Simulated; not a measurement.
**Abstraction of Br: C3H5Br + C2H5Mg → C3H5 + C2H5BrMg**

Species: C3H5Br (allyl bromide) `C=CCBr`, singlet; C2H5Mg `C[CH2][Mg]`, doublet; C3H5 `[CH2]C=C`, doublet; C2H5BrMg `C[CH2][Mg][Br]`, singlet. A radical takes Br: the energy is the difference in strength between the C–Br bond broken and the Mg–Br bond made.

Shapes, held fixed at every level: PBE0-D4/def2-TZVP. Flexible molecules stand in one conformer, not always the lowest. Programs: an electronic-structure code. The zero-point and thermal change to 298 K, harmonic and unscaled (PBE0-D4/def2-TZVP), is -6.2 kJ/mol.

```tsv
level	kind	ΔH(298 K) (kJ/mol)	core time (sum over the molecules)
HF/def2-SVP	Hartree–Fock	-244.7	–
SPW92/def2-TZVPP	LDA	-146.9	11 s
r2SCAN-D4/def2-TZVPP	meta-GGA	-197.1	42 s
PBE0-D4/def2-TZVPP	global hybrid	-174.2	24 s
r2SCAN0-D4/def2-TZVPP	global hybrid	-202.5	38 s
wB97X-V/def2-TZVPP	range-separated hybrid	-188.6	64 s
B2PLYP/def2-TZVPP	double hybrid	-183.9	42 s
```

B2PLYP/def2-TZVPP gives ΔH(298 K) = -183.9 kJ/mol; the levels span -244.7 to -146.9. The median of the levels is -188.6. No measured value is set beside it here. Spin contamination: C3H5 (⟨S²⟩ up to 0.95). Open shells run unrestricted unless RO is named. Relativity is left out for Br unless named. Correlated rows may include outer-core shells of Br, Mg, which these sets cover unevenly. Core time is wall time times threads, on shared x86 and Arm servers, and rough.

Timing: 32 timed runs behind this (inputs of 8 to 9 atoms) needed 0.75 s to 1.7 min of wall time each (median 3.5 s), on 2 to 4 threads of Intel Xeon Platinum 8175M or Intel Xeon Platinum 8488C (where recorded). Some hosts were shared with other jobs. The program was a development build.
